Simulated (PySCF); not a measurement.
# Si2GeH8SO2

The system: Si2GeH8SO2, a small molecule; neutral, singlet. The structure, one conformer, was relaxed in the gas phase by PBE0-D3(BJ)/def2-SVP. No frequency run checks that it is a minimum.

SMILES: O[SiH]([O][GeH3])S[SiH3]

Coordinates in Å:
```
Si1     0.299   -1.128   -0.945
O2      1.085    0.167   -0.312
Ge3     1.773    0.435    1.323
S4     -1.470   -0.471   -1.957
Si5    -1.874    1.233   -0.700
O6     -0.046   -2.096    0.359
H7      1.123   -1.846   -1.950
H8      2.492    1.786    1.216
H9      2.756   -0.705    1.631
H10     0.623    0.484    2.339
H11    -1.753    0.873    0.743
H12    -0.975    2.379   -1.010
H13    -3.285    1.615   -0.996
H14    -0.754   -2.741    0.275
```

Shieldings: GIAO PBE0/pcSseg-1. Shifts are against computed references at the same level: H TMS (σ 31.27 ppm), Si TMS (σ 352.0 ppm). Core levels by delta-SCF with SCAN, pcX-2 on the ionised atom and pcseg-1 elsewhere, spin-free X2C (2p3/2 is the spin-free 2p value less a third of a first-order spin-orbit splitting); from the vacuum level, for chosen atoms.

Problem. Give the NMR and core-level values of the distinct atoms.

Solution. 
```json
{"atoms": "Si1", "bonded to": "2 O + 1 S + 1 H", "σ (ppm)": "369.8", "δ (ppm)": "-17.8", "core level (eV)": "2p3/2 107.90"}
{"atoms": "O2", "bonded to": "1 Ge + 1 Si", "σ (ppm)": "294.1", "δ (ppm)": "-", "core level (eV)": "1s 537.55"}
{"atoms": "Ge3", "bonded to": "1 O + 3 H", "σ (ppm)": "1409.4", "δ (ppm)": "-", "core level (eV)": "-"}
{"atoms": "S4", "bonded to": "2 Si", "σ (ppm)": "745.9", "δ (ppm)": "-", "core level (eV)": "2p3/2 168.61"}
{"atoms": "Si5", "bonded to": "1 S + 3 H", "σ (ppm)": "408.2", "δ (ppm)": "-56.2", "core level (eV)": "2p3/2 107.16"}
{"atoms": "O6", "bonded to": "1 Si + 1 H", "σ (ppm)": "260.5", "δ (ppm)": "-", "core level (eV)": "1s 538.64"}
{"atoms": "H7", "bonded to": "1 Si", "σ (ppm)": "25.84", "δ (ppm)": "5.43", "core level (eV)": "-"}
{"atoms": "H8 H9 H10", "bonded to": "1 Ge", "σ (ppm)": "26.02", "δ (ppm)": "5.24", "core level (eV)": "-"}
{"atoms": "H11 H12 H13", "bonded to": "1 Si", "σ (ppm)": "26.64", "δ (ppm)": "4.63", "core level (eV)": "-"}
{"atoms": "H14", "bonded to": "1 O", "σ (ppm)": "29.83", "δ (ppm)": "1.44", "core level (eV)": "-"}
```

Values are those of this one static structure, with the three H of a rotating XH3 group averaged; atoms that internal rotation interchanges would show their mean in an NMR spectrum.

Problem. Which of Si1, Si5 holds its core electrons tightest, and by how much against the loosest?

Solution. Si1 (bonded to 2 O + 1 S + 1 H), by 0.74 eV over Si5 (bonded to 1 S + 3 H).

Problem. By CAM-B3LYP/def2-SVPD (TDDFT singlets, Tamm-Dancoff triplets, ionisation by delta-SCF), where does absorption start, and what does vertical ionisation take?

Solution. The lowest singlet lies at 6.17 eV (f 0.018), the strongest of the first 6 at 7.48 eV (f 0.037), the lowest triplet at 5.80 eV; vertical ionisation takes 9.54 eV.

Shieldings and excitations lack spin-orbit coupling, which matters at and next to atoms heavier than Zn.

Cost: 3 timed runs behind this (inputs of 14 atoms) needed 37 s to 2.5 min of wall time each, on one thread of Arm Neoverse V1. For example: PBE0/pcSseg-1 NMR shielding, 37 s; TDDFT CAM-B3LYP/def2-SVPD, 2.5 min. This isn't a like-for-like benchmark. The hosts were shared, so the times are rough.
